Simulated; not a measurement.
Rh(trop)3 (C₂₁H₁₅O₆Rh), relaxed as a singlet with RKS r2SCAN-D4/def2-SVP, starting from the GFN2-xTB geometry. Force threshold 0.03 eV/Å.

In the def2 sets Rh takes a core potential; there is no spin–orbit coupling. Single mean-field runs in def2-SVP are fitted with def2-universal-jkfit. The restricted singlet is unstable towards broken spin symmetry in Hartree–Fock (as tested in another run); at r2SCAN-D4/def2-SVP this wasn't settled.

Start:

```xyz
43

Rh    0.0024    0.0053    0.0034
O    -1.6595    0.6587   -0.8748
C    -2.5477    1.0780   -0.0525
C    -3.7627    1.5479   -0.5816
C    -4.8767    2.0480    0.0575
C    -5.1063    2.2388    1.4128
C    -4.2510    1.9583    2.4689
C    -2.9818    1.4212    2.4512
C    -2.1846    1.0127    1.3673
O    -1.0230    0.5377    1.6242
H    -3.8001    1.4904   -1.6627
H    -5.6910    2.3362   -0.5967
H    -6.0685    2.6570    1.6779
H    -4.6368    2.1926    3.4541
H    -2.4927    1.2830    3.4078
O     0.9952   -0.4350   -1.6644
C     1.6012    0.5667   -2.1843
C     2.3296    0.3512   -3.3675
C     3.0616    1.2323   -4.1340
C     3.2912    2.5878   -3.9449
C     2.8234    3.3953   -2.9179
C     2.0235    3.0726   -1.8429
C     1.4581    1.8402   -1.4705
O     0.7462    1.8057   -0.4061
H     2.2855   -0.6767   -3.7066
H     3.5271    0.8002   -5.0120
H     3.9098    3.0736   -4.6881
H     3.1297    4.4336   -2.9671
H     1.7773    3.8726   -1.1553
O    -0.6453   -1.8371    0.3853
C     0.2027   -2.5634    1.0131
C    -0.1652   -3.8854    1.3198
C     0.5368   -4.8748    1.9739
C     1.8100   -4.8376    2.5245
C     2.6994   -3.7725    2.5415
C     2.5584   -2.5031    2.0234
C     1.4785   -1.9172    1.3394
O     1.6008   -0.7005    0.9577
H    -1.1593   -4.1364    0.9703
H     0.0147   -5.8191    2.0738
H     2.1503   -5.7492    2.9981
H     3.6459   -3.9654    3.0328
H     3.3929   -1.8243    2.1511
```

| step | energy (eV) | largest force component (eV/Å) | SCF passes |
| --- | --- | --- | --- |
| 1 | -37270.9452 | 0.552 | 23 |
| 2 | -37271.0823 | 0.175 | 24 |
| 3 | -37271.0928 | 0.045 | 25 |
| 4 | -37271.0933 | 0.021 | 26 |

Force components are those of the run's own axes.

End:

```xyz
43

Rh    0.0014    0.0032    0.0020
O    -1.6851    0.6278   -0.8843
C    -2.5674    1.0691   -0.0528
C    -3.7914    1.5429   -0.5777
C    -4.9148    2.0590    0.0628
C    -5.1542    2.2627    1.4258
C    -4.2813    1.9804    2.4816
C    -2.9967    1.4438    2.4573
C    -2.1915    1.0290    1.3720
O    -1.0151    0.5693    1.6350
H    -3.8273    1.4748   -1.6702
H    -5.7310    2.3481   -0.6088
H    -6.1262    2.6874    1.6941
H    -4.6599    2.2138    3.4831
H    -2.4944    1.3083    3.4210
O     0.9705   -0.4353   -1.6975
C     1.5954    0.5726   -2.2054
C     2.3251    0.3651   -3.3982
C     3.0732    1.2497   -4.1704
C     3.3223    2.6131   -3.9821
C     2.8558    3.4136   -2.9342
C     2.0545    3.0796   -1.8457
C     1.4770    1.8451   -1.4705
O     0.7762    1.8111   -0.3879
H     2.2671   -0.6726   -3.7436
H     3.5341    0.8034   -5.0588
H     3.9478    3.1050   -4.7331
H     3.1640    4.4646   -2.9691
H     1.8126    3.8812   -1.1397
O    -0.6397   -1.8635    0.3532
C     0.2102   -2.5828    1.0048
C    -0.1510   -3.9138    1.3150
C     0.5510   -4.9125    1.9845
C     1.8291   -4.8823    2.5519
C     2.7126   -3.7981    2.5705
C     2.5608   -2.5151    2.0513
C     1.4803   -1.9231    1.3582
O     1.6004   -0.6918    0.9923
H    -1.1525   -4.1664    0.9509
H     0.0149   -5.8637    2.0777
H     2.1739   -5.8033    3.0316
H     3.6725   -3.9791    3.0673
H     3.3967   -1.8205    2.1857
```

By distances, no bond broke or formed. The bond that changes most is Rh1–O2, from 1.99 to 2.01 Å (atoms count from 1).

No frequencies were taken in this run, so the end may be a saddle point.

Run time 31 s (2 threads of AMD EPYC 7R13 on a shared host and a share (18 GiB) of an NVIDIA H100 80GB HBM3), peak host memory 1.1 GiB.
